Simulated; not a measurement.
Consider the ligand exchange at the Si–C bond: `C[SiH]([SiH3])[SiH3]` + NH₃ → `N[SiH]([SiH3])[SiH3]` + CH₄.

Isolated molecules relaxed with PBE0-D4/def2-TZVP; ΔE leaves out vibrations. CBS: MP2 limit from def2 TZ/QZ plus the TZ coupled-cluster correction, frozen cores. This one scheme is used for every species. Each species was taken in one conformer, which may not be the lowest.

```tsv
species	CCSD(T)/CBS(def2) energy (Eh)
`C[SiH]([SiH3])[SiH3]`	-911.30140
NH₃	-56.50880
`N[SiH]([SiH3])[SiH3]`	-927.36405
CH₄	-40.46206
```

Work out ΔE.

ΔE = (-927.36405) + (-40.46206) − (-911.30140) − (-56.50880) = -0.01591 Eh = -0.43 eV.

What do rigid-rotor, harmonic-oscillator terms from PBE0-D4/def2-TZVP frequencies (298.15 K, 1 bar) make of the CCSD(T)/CBS value? (Best estimate.)

Computed: ΔZPE = -0.01 eV, ΔH = -0.45 eV, ΔS = -9 J/(mol·K), ΔG = -0.42 eV.

Largest T1 diagnostic among the species: 0.013.

In def2-TZVPP, CCSD(T) changes the Hartree–Fock value by +0.13 eV (the triples alone add +0.02 eV) and MP2 changes it by +0.11 eV. Leaving LDA and LC-ωPBE aside and taking each functional with its dispersion term where it has one, the values, not all of them listed here, spread over 0.12 eV, from BHLYP-D4 to revPBE-D4. From BLYP to BHLYP (50 % exact exchange), in def2-TZVPP and without D4, ΔE moves by −0.04 eV.

Wall times of runs on species here (4 to 14 atoms): revPBE-D4/def2-TZVPP single point (4 runs), 0.25 to 2.7 s each; PBE0-D4/def2-TZVP vibrational analysis (4 runs), 1.7 s to 3.7 min each. They ran on 2 to 4 threads of AMD EPYC 7R13 or AMD EPYC 9R45 (where recorded). Some hosts were shared, and the program was a development build.
